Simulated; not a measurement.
Reactions of C3H8OSi, SMILES `CC1OC[SiH2]1`.

Gas-phase electronic energies from the program, PBE0-D4/def2-TZVP geometries. CCSD(T)/CBS adds triple-zeta CCSD(T) − MP2 to the extrapolated MP2 energy (def2 sets, frozen cores). This one scheme is used for every species. Triplets are unrestricted, without spin–orbit coupling. For V outer-core shells are correlated without core-valence functions, which leaves a few kJ/mol of doubt a bond. Scalar relativity is left out up to krypton. One conformer a species, not always the lowest.

**Question.** Order these by ΔE at CCSD(T)/CBS, lowest first. (An estimate is asked.)
A. `CC1OC[SiH2]1` → `C1OC[SiH2]1` + `[CH2]` (triplet)
B. `CC1OC[SiH2]1` → `CC(C)[Si]O`
C. `CC1OC[SiH2]1` → `CC1(O)C[SiH2]1`
D. `CC1OC[SiH2]1` → `CC(C)O[SiH]`
E. `CC1OC[SiH2]1` + H–F → `FC1OC[SiH2]1` + CH₄
F. `CC1OC[SiH2]1` + `[O]=[V]([OH])([OH])[OH]` → `C[O][V](=[O])([OH])[OH]` + `C1OC[SiH2]1`
G. `CC1OC[SiH2]1` + H₂S → `SC1OC[SiH2]1` + CH₄
H. `CC1OC[SiH2]1` → `C=CCO[SiH3]`

**Answer.** B (-36.7 kcal/mol), H (-27.9 kcal/mol), D (-23.6 kcal/mol), G (-0.9 kcal/mol), C (+1.3 kcal/mol), E (+5.3 kcal/mol), F (+15.1 kcal/mol), A (+107.4 kcal/mol).

Largest T1 diagnostic: 0.032, for `[O]=[V]([OH])([OH])[OH]`, so its coupled-cluster energy is less sure.

Wall times of runs on species here: PBE0-D4/def2-TZVP vibrational analysis (12 runs), 1.2 s to 3.2 min each. They ran on 2 to 4 threads of various AMD EPYC and Arm Neoverse processors (where recorded), plus one NVIDIA H100 GPU for one of the runs. Some shared hosts and GPUs; development build.
